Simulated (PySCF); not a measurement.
PySCF input (MN15/def2-TZVPD):

```python
from pyscf import gto, scf, dft

mol = gto.M(
    atom='''
    Pb    0.00370110   -0.00395228    0.48272304
    Cl    1.30562040    1.59907514   -1.16127885
    Cl   -1.32347278   -1.58001119   -1.16714994
    ''',
    basis='def2-tzvpd',
    ecp='def2-tzvp',
    charge=-1,
    spin=1,
    verbose=4,
)

mf = dft.UKS(mol, xc='mn15').density_fit(auxbasis='def2-universal-jkfit')
mf.grids.level = 4
mf.conv_tol = 1e-9
mf.max_cycle = 100
mf.max_memory = 1500
mf.kernel()
if not mf.converged:
    mf = mf.newton()
    mf.kernel(mf.make_rdm1())
for _ in range(2):
    mo, _, stable, _ = mf.stability(return_status=True)
    if stable:
        break
    mf.kernel(mf.make_rdm1(mo, mf.mo_occ))
mf.analyze()
```

Output:

```
ECP def2-tzvp not found for  Cl
PySCF version 2.14.0

[INPUT] verbose = 4
[INPUT] num. atoms = 3
[INPUT] num. electrons = 57
[INPUT] charge = -1
[INPUT] spin (= nelec alpha-beta = 2S) = 1
[INPUT] symmetry False subgroup None
[INPUT] Mole.unit = angstrom
[INPUT] Symbol           X                Y                Z      unit          X                Y                Z       unit  Magmom
[INPUT]  1 Pb     0.003701100000  -0.003952280000   0.482723040000 AA    0.006994065360  -0.007468726768   0.912214339617 Bohr   0.0
[INPUT]  2 Cl     1.305620400000   1.599075140000  -1.161278850000 AA    2.467264978645   3.021814067201  -2.194498980750 Bohr   0.0
[INPUT]  3 Cl    -1.323472780000  -1.580011190000  -1.167149940000 AA   -2.501001087517  -2.985788422848  -2.205593732903 Bohr   0.0

nuclear repulsion = 187.027923492735
number of shells = 50
number of NR pGTOs = 241
number of NR cGTOs = 148
basis = def2-tzvpd
ecp = def2-tzvp

******** <class 'pyscf.df.df_jk.DFUKS'> ********
method = DFUKS
initial guess = minao
damping factor = 0
level_shift factor = 0
DIIS = <class 'pyscf.scf.diis.CDIIS'>
diis_start_cycle = 1
diis_space = 8
diis_damp = 0
SCF conv_tol = 1e-09
SCF conv_tol_grad = None
SCF max_cycles = 100
direct_scf = False
number electrons alpha = 29  beta = 28
XC library pyscf.dft.libxc version 7.1.2
    S. Lehtola, C. Steigemann, M. J. T. Oliveira, and M. A. L. Marques,  SoftwareX 7, 1–5 (2018)
XC functionals = mn15
    H. S. Yu, X. He, S. L. Li, and D. G. Truhlar,  Chem. Sci. 7, 5032–5051 (2016)
    H. S. Yu, X. He, S. L. Li, and D. G. Truhlar,  Chem. Sci. 7, 5032–5051 (2016)
radial grids:
    Treutler-Ahlrichs [JCP 102, 346 (1995); DOI:10.1063/1.469408] (M4) radial grids

becke partition: Becke, JCP 88, 2547 (1988); DOI:10.1063/1.454033
pruning grids: <function nwchem_prune>
grids dens level: 4
symmetrized grids: False
atomic radii adjust function: <function treutler_atomic_radii_adjust>
small_rho_cutoff = 0
Set gradient conv threshold to 3.16228e-05
tot grids = 90720
******** <class 'pyscf.df.df.DF'> ********
auxbasis = def2-universal-jkfit
init E= -1080.84893252914
  alpha nocc = 29  HOMO = -0.576383055008997  LUMO = -0.513098516738282
  beta  nocc = 28  HOMO = -0.640404300272563  LUMO = -0.576383055009002

WARN: HOMO -0.576383055008997 >= LUMO -0.576383055009002

[...]
  beta  nocc = 28  HOMO = -0.145854508198265  LUMO = 0.103562028985779
  HOMO = -0.0249320613411  LUMO = 0.103562028986  gap/eV = 3.49650
Extra cycle  E= -1112.91928084705  delta_E= -2.64e-11  |g|= 2.51e-06  |ddm|= 1.18e-05
converged SCF energy = -1112.91928084705  <S^2> = 0.75243468  2S+1 = 2.0024332
uhf_internal: lowest eigs of H = [0.09593469 0.13332058 0.21616457]
<class 'pyscf.df.df_jk.DFUKS'> wavefunction is stable in the internal stability analysis
**** SCF Summaries ****
Total Energy =                       -1112.919280847047958
Nuclear Repulsion Energy =             187.027923492734658
One-electron Energy =                -1992.469612985341428
Two-electron Energy =                  692.522408645558812
Two-electron Coulomb Energy =          764.750046697633138
DFT Exchange-Correlation Energy =      -72.227638052074340
HOMO-LUMO gap [eV] =                     3.496502293174337
**** MO energy ****
                             alpha | beta                alpha | beta
MO #1   energy= -100.125372099149  | -100.125159686062  occ= 1 | 1
MO #2   energy= -100.125370861709  | -100.125158443638  occ= 1 | 1
MO #3   energy= -8.9479282434411   | -8.94763403822651  occ= 1 | 1
MO #4   energy= -8.94792598154962  | -8.94763157841681  occ= 1 | 1
MO #5   energy= -6.96330126906693  | -6.9632040547866   occ= 1 | 1
MO #6   energy= -6.96329430490236  | -6.96319704280021  occ= 1 | 1
MO #7   energy= -6.95916364353674  | -6.95900039159586  occ= 1 | 1
MO #8   energy= -6.9591616878214   | -6.95899840544379  occ= 1 | 1
MO #9   energy= -6.95892583916119  | -6.9584345940826   occ= 1 | 1
MO #10  energy= -6.95892461736593  | -6.95843335850775  occ= 1 | 1
MO #11  energy= -5.2388944479363   | -5.23981223320193  occ= 1 | 1
MO #12  energy= -3.11833924651004  | -3.11806923498982  occ= 1 | 1
MO #13  energy= -3.11797033895634  | -3.11772090854119  occ= 1 | 1
MO #14  energy= -3.11202040209954  | -3.11126249910769  occ= 1 | 1
MO #15  energy= -0.716045829176442 | -0.715048974676232 occ= 1 | 1
MO #16  energy= -0.710028540144921 | -0.708923028465958 occ= 1 | 1
MO #17  energy= -0.70744695046618  | -0.7008891650993   occ= 1 | 1
MO #18  energy= -0.706445641213764 | -0.700308404813214 occ= 1 | 1
MO #19  energy= -0.705921293020125 | -0.699933274864076 occ= 1 | 1
MO #20  energy= -0.624591086239321 | -0.622109518659901 occ= 1 | 1
MO #21  energy= -0.613264930959963 | -0.612191837721557 occ= 1 | 1
MO #22  energy= -0.380947044109433 | -0.358793876978041 occ= 1 | 1
MO #23  energy= -0.193649396870257 | -0.192601028889093 occ= 1 | 1
MO #24  energy= -0.177349217375232 | -0.176414396286087 occ= 1 | 1
MO #25  energy= -0.175230118081866 | -0.169500593094383 occ= 1 | 1
MO #26  energy= -0.165117521075915 | -0.161288471623841 occ= 1 | 1
MO #27  energy= -0.158793930843526 | -0.158400990260997 occ= 1 | 1
MO #28  energy= -0.149368179107551 | -0.145854508198265 occ= 1 | 1
MO #29  energy= -0.0249320613411328 | 0.103562028985779  occ= 1 | 0
MO #30  energy= 0.113110234036797  | 0.122304822506162  occ= 0 | 0
MO #31  energy= 0.132858932139459  | 0.139281640649857  occ= 0 | 0
MO #32  energy= 0.154869928804855  | 0.167686077372259  occ= 0 | 0
MO #33  energy= 0.195900934151539  | 0.196014825786864  occ= 0 | 0
MO #34  energy= 0.199420662509055  | 0.215233133086764  occ= 0 | 0
MO #35  energy= 0.201226183494679  | 0.217657296400875  occ= 0 | 0
MO #36  energy= 0.214167526892778  | 0.230304948778947  occ= 0 | 0
MO #37  energy= 0.228233311805364  | 0.232279559866918  occ= 0 | 0
MO #38  energy= 0.230096415112838  | 0.236969668095107  occ= 0 | 0
MO #39  energy= 0.23010434883092   | 0.248843701540209  occ= 0 | 0
MO #40  energy= 0.2461970002564    | 0.252021690429087  occ= 0 | 0
MO #41  energy= 0.248644797698837  | 0.266236033599374  occ= 0 | 0
MO #42  energy= 0.260857344677267  | 0.267055676542529  occ= 0 | 0
MO #43  energy= 0.268985776351317  | 0.271588674612458  occ= 0 | 0
MO #44  energy= 0.308834081898185  | 0.315678675307955  occ= 0 | 0
MO #45  energy= 0.314414469303722  | 0.32914559018281   occ= 0 | 0
MO #46  energy= 0.323214479872668  | 0.349121124705999  occ= 0 | 0
MO #47  energy= 0.357970814862998  | 0.3617078631866    occ= 0 | 0
MO #48  energy= 0.372285010820739  | 0.374596997359279  occ= 0 | 0
MO #49  energy= 0.382964732192215  | 0.382003749414595  occ= 0 | 0
MO #50  energy= 0.392004735141118  | 0.395433156451602  occ= 0 | 0
MO #51  energy= 0.405611592201446  | 0.403540315974707  occ= 0 | 0
MO #52  energy= 0.412587987785867  | 0.419576246992617  occ= 0 | 0
MO #53  energy= 0.41586362393798   | 0.421242427009871  occ= 0 | 0
MO #54  energy= 0.421707462726556  | 0.423391814471702  occ= 0 | 0
MO #55  energy= 0.427119384180127  | 0.425626264025911  occ= 0 | 0
MO #56  energy= 0.462060369172718  | 0.471487674610614  occ= 0 | 0
MO #57  energy= 0.471454903221234  | 0.479720435783839  occ= 0 | 0
MO #58  energy= 0.490823430590881  | 0.495389355602639  occ= 0 | 0
MO #59  energy= 0.491001864384029  | 0.499449097340831  occ= 0 | 0
MO #60  energy= 0.502417073936668  | 0.515782006104903  occ= 0 | 0
MO #61  energy= 0.514865202305314  | 0.527285943806125  occ= 0 | 0
MO #62  energy= 0.549119723074177  | 0.550475485982366  occ= 0 | 0
MO #63  energy= 0.553679105682262  | 0.553657180577158  occ= 0 | 0
MO #64  energy= 0.592169029723444  | 0.596035922414518  occ= 0 | 0
MO #65  energy= 0.675199408200977  | 0.682763165234942  occ= 0 | 0
MO #66  energy= 0.67981691092615   | 0.683519971552355  occ= 0 | 0
MO #67  energy= 0.684336433855156  | 0.68453672744154   occ= 0 | 0
MO #68  energy= 0.704458563316653  | 0.708408292470938  occ= 0 | 0
MO #69  energy= 0.764142635579965  | 0.770073358048102  occ= 0 | 0
MO #70  energy= 0.768476049489836  | 0.782213409002497  occ= 0 | 0
MO #71  energy= 0.826051218788729  | 0.82729790405714   occ= 0 | 0
MO #72  energy= 0.831185598220608  | 0.83044654979222   occ= 0 | 0
MO #73  energy= 0.832053211442852  | 0.834844554078321  occ= 0 | 0
MO #74  energy= 0.834160245518951  | 0.838827178275097  occ= 0 | 0
MO #75  energy= 0.836424618672285  | 0.841252395755962  occ= 0 | 0
MO #76  energy= 0.85220608912077   | 0.85663544917078   occ= 0 | 0
MO #77  energy= 0.857260739029198  | 0.858429542062339  occ= 0 | 0
MO #78  energy= 0.858179853497808  | 0.876702883116097  occ= 0 | 0
MO #79  energy= 0.874924542212207  | 0.884543402817386  occ= 0 | 0
MO #80  energy= 0.881396597649836  | 0.914101184787952  occ= 0 | 0
MO #81  energy= 0.891076026703939  | 0.917517911681301  occ= 0 | 0
MO #82  energy= 0.914943995709323  | 0.929853767721685  occ= 0 | 0
MO #83  energy= 0.937661292246456  | 0.939843221713573  occ= 0 | 0
MO #84  energy= 0.948705878204346  | 0.950858256051124  occ= 0 | 0
MO #85  energy= 0.963950892584378  | 0.988440379335913  occ= 0 | 0
MO #86  energy= 0.9664618215043    | 1.00178624962839   occ= 0 | 0
MO #87  energy= 0.99506358402243   | 1.00311383831697   occ= 0 | 0
MO #88  energy= 0.998555025831532  | 1.01044188005549   occ= 0 | 0
MO #89  energy= 1.07839833380823   | 1.08473904799507   occ= 0 | 0
MO #90  energy= 1.09712025574923   | 1.107396942029     occ= 0 | 0
MO #91  energy= 1.22446239225281   | 1.26123711902401   occ= 0 | 0
MO #92  energy= 1.24640788675915   | 1.27217575951506   occ= 0 | 0
MO #93  energy= 1.25840373373795   | 1.2813253676279    occ= 0 | 0
MO #94  energy= 1.25919065759364   | 1.29156567466611   occ= 0 | 0
MO #95  energy= 1.295662266247     | 1.29829273438688   occ= 0 | 0
MO #96  energy= 1.44652016810321   | 1.45532825484009   occ= 0 | 0
MO #97  energy= 1.45261404005086   | 1.46253844523239   occ= 0 | 0
MO #98  energy= 2.09621010827597   | 2.09600677037761   occ= 0 | 0
MO #99  energy= 2.10354029205595   | 2.10542312130323   occ= 0 | 0
MO #100 energy= 2.11324420222269   | 2.11667369260678   occ= 0 | 0
MO #101 energy= 2.12006312020146   | 2.12168931020198   occ= 0 | 0
MO #102 energy= 2.12359521894843   | 2.12870471003807   occ= 0 | 0
MO #103 energy= 2.1278383971741    | 2.12971269728651   occ= 0 | 0
MO #104 energy= 2.12928385862511   | 2.13069035901581   occ= 0 | 0
```
